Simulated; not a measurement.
Am2+, 93 electrons, occupied as [Rn] 5f6 7f1 (not the ground configuration). Method: Dirac Kohn-Sham, PBE, spin-unpolarised, spherical densities, finite nucleus; open shells fill j = l - 1/2 first; Fermi nuclear charge, rms radius 5.9048 fm; computed with a radial shooting solver on a logarithmic mesh with Libxc functionals.

X-ray form factor f0, the Fourier transform of the density (f0(0) = 93):

sin(theta)/lambda (1/angstrom)  f0 (electrons)
0.05                                    91.133
0.1                                     88.574
0.15                                    84.695
0.2                                     80.263
0.25                                    75.682
0.3                                     71.267
0.4                                     63.502
0.5                                     57.168
0.6                                     51.884
0.8                                     43.404
1                                       36.936
1.25                                    30.704
1.5                                     25.726
2                                       18.662

The calculation behind this took 0.29 s (wall time) on one thread (processor not recorded).
